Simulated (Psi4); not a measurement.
H2Sb, charge +1, singlet, geometry from GFN2-xTB (a state made from the parent by changing its charge) (core potentials on Sb); BHHLYP/def2-SVPD (Psi4).

Psi4 was given this input:
```
memory 2 GB

molecule {
1 1
Sb    0.00091529    0.04574701    0.00212934
H    -1.22925300   -1.14346040   -0.03197396
H     1.18257339   -1.18963699   -0.07662236
}

set {
  basis def2-svpd
  scf_type pk
  puream true
  d_convergence 1e-8
  dft_radial_points 99
  dft_spherical_points 590
}

energy('bhhlyp')
print_variables()
```

### Question
Predict the main parts of the log of this Psi4 run.

### Answer

```
   => Loading Basis Set <=

    Name: DEF2-SVPD
    Role: ORBITAL
    Keyword: BASIS

    !!!  WARNING: ECP capability is in beta. Please check occupations closely.  !!!

         ---------------------------------------------------------
                                   SCF
               by Justin Turney, Rob Parrish, Andy Simmonett
                          and Daniel G. A. Smith
                              RKS Reference
         ---------------------------------------------------------

  ==> Geometry <==

    Molecular point group: c2v
    Full point group: C2v

    Geometry (in Angstrom), charge = 1, multiplicity = 1:

       Center              X                  Y                   Z               Mass
    ------------   -----------------  -----------------  -----------------  -----------------
         SB           0.000000000000     0.000000000000     0.019904887101   120.903812000000
         H           -1.206340778199    -0.000000000000    -1.193945700389     1.007825032230
         H            1.206340778199     0.000000000000    -1.193945700389     1.007825032230

  Running in c2v symmetry.

  Rotational constants: A =      5.77074  B =      5.74700  C =      2.87942 [cm^-1]
  Rotational constants: A = 173002.45012  B = 172290.78324  C =  86322.94165 [MHz]
  Nuclear repulsion =   14.443345337743668

  Charge       = 1
  Multiplicity = 1
  Electrons    = 24
  Nalpha       = 12
  Nbeta        = 12

  ==> Algorithm <==

  SCF Algorithm Type is PK.
  DIIS enabled.
  MOM disabled.
  Fractional occupation disabled.
  Guess Type is SAD.
  Energy threshold   = 1.00e-06
  Density threshold  = 1.00e-08
  Integral threshold = 1.00e-12

  ==> Primary Basis <==

  Basis Set: DEF2-SVPD
    Blend: DEF2-SVPD
    Number of shells: 20
    Number of basis functions: 48
    Number of Cartesian functions: 51
    Spherical Harmonics?: true
    Max angular momentum: 2

  Core potential: DEF2-SVPD
    Number of shells: 4
    Number of ECP primitives: 18
    Number of ECP core electrons: 28
    Max angular momentum: 3

  ==> DFT Potential <==

   => LibXC <=

    Version 7.1.2
    S. Lehtola, C. Steigemann, M. J. T. Oliveira, and M. A. L. Marques,  SoftwareX 7, 1–5 (2018) (10.1016/j.softx.2017.11.002)

   => Composite Functional: BHANDHLYP <=

    BHandHLYP Hyb-GGA Exchange-Correlation Functional

    A. D. Becke,  J. Chem. Phys. 98, 1372 (1993) (10.1063/1.464304)
    Defined through Gaussian implementation.

    Deriv               =              1
    GGA                 =           TRUE
    Meta                =          FALSE

    Exchange Hybrid     =           TRUE
    MP2 Hybrid          =          FALSE

   => Exchange Functionals <=

    0.5000         Becke 88

   => Exact (HF) Exchange <=

    0.5000               HF

   => Correlation Functionals <=

    1.0000   Lee, Yang & Parr

   => LibXC Density Thresholds  <==

    XC_HYB_GGA_XC_BHANDHLYP:  1.00E-15

   => Molecular Quadrature <=

    Radial Scheme          =       TREUTLER
    Pruning Scheme         =           NONE
    Nuclear Scheme         =       TREUTLER

    Blocking Scheme        =         OCTREE
    BS radius alpha        =              1
    Pruning alpha          =              1
    Radial Points          =             99
    Spherical Points       =            590
    Total Points           =         167491
    Total Blocks           =           1278
    Max Points             =            256
    Max Functions          =             48
    Weights Tolerance      =       1.00E-15

  ==> Integral Setup <==

  Using in-core PK algorithm.
   Calculation information:
      Number of atoms:                   3
      Number of AO shells:              20
      Number of primitives:             37
      Number of atomic orbitals:        51
      Number of basis functions:        48

      Integral cutoff                 1.00e-12
      Number of threads:                 1

  Performing in-core PK
  Using 1384152 doubles for integral storage.
  We computed 22155 shell quartets total.
  Whereas there are 22155 unique shell quartets.

  ==> DiskJK: Disk-Based J/K Matrices <==

    J tasked:                  Yes
    K tasked:                  Yes
    wK tasked:                  No
    Schwarz Cutoff:          1E-12

  Minimum eigenvalue in the overlap matrix is 2.7441752791E-03.
  Reciprocal condition number of the overlap matrix is 6.1710325852E-04.
    Using symmetric orthogonalization.

  ==> Pre-Iterations <==

  SCF Guess: Superposition of Atomic Densities via on-the-fly atomic UHF (no occupation information).

   -------------------------
    Irrep   Nso     Nmo
   -------------------------
     A1        21      21
     A2         5       5
     B1        13      13
     B2         9       9
   -------------------------
    Total      48      48
   -------------------------

  ==> Iterations <==

                        Total Energy        Delta E     RMS |[F,P]|

   @RKS iter SAD:  -239.66272755824397   -2.39663e+02   0.00000e+00
   @RKS iter   1:  -240.97278189441968   -1.31005e+00   1.25239e-02 ADIIS/DIIS
   @RKS iter   2:  -241.01569569918544   -4.29138e-02   6.16233e-03 ADIIS/DIIS
   @RKS iter   3:  -241.02486417202923   -9.16847e-03   2.33867e-04 ADIIS/DIIS
   @RKS iter   4:  -241.02489479339172   -3.06214e-05   6.17756e-05 DIIS
   @RKS iter   5:  -241.02489739887565   -2.60548e-06   8.41997e-06 DIIS
   @RKS iter   6:  -241.02489746402205   -6.51464e-08   6.81154e-07 DIIS
   @RKS iter   7:  -241.02489746459560   -5.73550e-10   5.58072e-08 DIIS
   @RKS iter   8:  -241.02489746459943   -3.83693e-12   6.54744e-09 DIIS
  Energy and wave function converged.

  ==> Post-Iterations <==

   Electrons on quadrature grid:
      Ntotal   =   24.0000001623 ; deviation = 1.623e-07

    Orbital Energies [Eh]
    ---------------------

    Doubly Occupied:

       1A1    -6.339001     1B2    -4.517708     1B1    -4.500978
       2A1    -4.496872     3A1    -1.748714     1A2    -1.743608
       2B2    -1.739845     2B1    -1.728232     4A1    -1.724367
       5A1    -0.905078     3B1    -0.645783     6A1    -0.588053

    Virtual:

       3B2    -0.373980     4B1    -0.205107     7A1    -0.171671
       8A1    -0.115680     9A1    -0.087449     2A2    -0.085691
       4B2    -0.083871     5B1    -0.008647    10A1    -0.008200
      11A1     0.017459     6B1     0.033548     5B2     0.083872
       3A2     0.104881    12A1     0.113318     7B1     0.129753
       6B2     0.141772    13A1     0.223802     8B1     0.257707
      14A1     0.258143     4A2     0.309416     7B2     0.316881
      15A1     0.341172    16A1     0.431180     9B1     0.491510
      17A1     0.676646    10B1     0.768715    11B1     1.434100
       5A2     1.509106     8B2     1.526068    18A1     1.572106
      19A1     1.739515    12B1     1.747507     9B2    17.955126
      20A1    18.734049    13B1    18.783011    21A1    54.326256

    Final Occupation by Irrep:
             A1    A2    B1    B2
    DOCC [     6,    1,    3,    2 ]
    NA   [     6,    1,    3,    2 ]
    NB   [     6,    1,    3,    2 ]

  @RKS Final Energy:  -241.02489746459943

   => Energetics <=

    Nuclear Repulsion Energy =             14.4433453377436685
    One-Electron Energy =                -442.2618681411710213
    Two-Electron Energy =                 197.1490516016150991
    DFT Exchange-Correlation Energy =     -10.3554262627871694
    Empirical Dispersion Energy =           0.0000000000000000
    VV10 Nonlocal Energy =                  0.0000000000000000
    Total Energy =                       -241.0248974645994338

Computation Completed

Properties will be evaluated at   0.000000,   0.000000,   0.000000 [a0]

Properties computed using the SCF density matrix

 Multipole Moments:

 ------------------------------------------------------------------------------------
     Multipole            Electronic (a.u.)      Nuclear  (a.u.)        Total (a.u.)
 ------------------------------------------------------------------------------------

 L = 1.  Multiply by 2.5417464519 to convert [e a0] to [Debye]
 Dipole X            :          0.0000000            0.0000000            0.0000000
 Dipole Y            :          0.0000000            0.0000000            0.0000000
 Dipole Z            :          3.4459341           -3.6473207           -0.2013866
 Magnitude           :                                                    0.2013866

 ------------------------------------------------------------------------------------

  Variable Map:
  ----------------------------------------------------------------------------
  "CURRENT ENERGY"              =>    -241.024897464599
  "CURRENT REFERENCE ENERGY"    =>    -241.024897464599
  "DD SOLVATION ENERGY"         =>       0.000000000000
  "DFT FUNCTIONAL TOTAL ENERGY" =>    -241.024897464599
  "DFT TOTAL ENERGY"            =>    -241.024897464599
  "DFT VV10 ENERGY"             =>       0.000000000000
  "DFT XC ENERGY"               =>     -10.355426262787
  "GRID ELECTRONS ALPHA"        =>      12.000000081136
  "GRID ELECTRONS BETA"         =>      12.000000081136
  "GRID ELECTRONS TOTAL"        =>      24.000000162271
  "NUCLEAR REPULSION ENERGY"    =>      14.443345337744
  "ONE-ELECTRON ENERGY"         =>    -442.261868141171
  "PCM POLARIZATION ENERGY"     =>       0.000000000000
  "PE ENERGY"                   =>       0.000000000000
  "SCF ITERATION ENERGY"        =>    -241.024897464599
  "SCF ITERATIONS"              =>       8.000000000000
  "SCF TOTAL ENERGY"            =>    -241.024897464599
  "TWO-ELECTRON ENERGY"         =>     197.149051601615
  "XC GRID RADIAL POINTS"       =>      99.000000000000
  "XC GRID SPHERICAL POINTS"    =>     590.000000000000
  "XC GRID TOTAL POINTS"        =>  167491.000000000000

  Array Variable Map:
  ----------------------------------------------------------------------------
  "CURRENT DIPOLE"              =>       0.000000000000 ... -0.201386559064 1 by 3
  "SCF DIPOLE"                  =>       0.000000000000 ... -0.201386559064 1 by 3
  "SCF TOTAL ENERGIES"          =>    -239.662727558244 ... -241.024897464599 1 by 9
```
